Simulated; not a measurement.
Coulomb parameter of the 3d shell of the nickel ion Ni+ in the model configuration [Ar] 3d8 4p1, as a second difference U = [E(n + 0.5) + E(n - 0.5) - 2 E(n)] / (0.5)^2 with all orbitals relaxed. "Bare": the charge of the atom changes with n. "Screened": the 4p shell takes up the change at fixed total charge, which measures U(3d,3d) + U(4p,4p) - 2 U(3d,4p). Calculated with a radial shooting solver on a logarithmic mesh with Libxc functionals: scalar-relativistic Kohn-Sham, PBEsol, spin-unpolarised, spherical densities, finite nucleus; Fermi nuclear charge, rms radius 3.7757 fm. Estimate both.

Answer. U(bare) = 15.086 eV, U(screened by 4p) = 5.126 eV, against the Slater integral F0(3d,3d) = 25.964 eV with frozen orbitals.

Run times: 5 timed runs behind this took 0.09 to 0.1 s of wall time each (median 0.09 s), on one thread (processor not recorded).
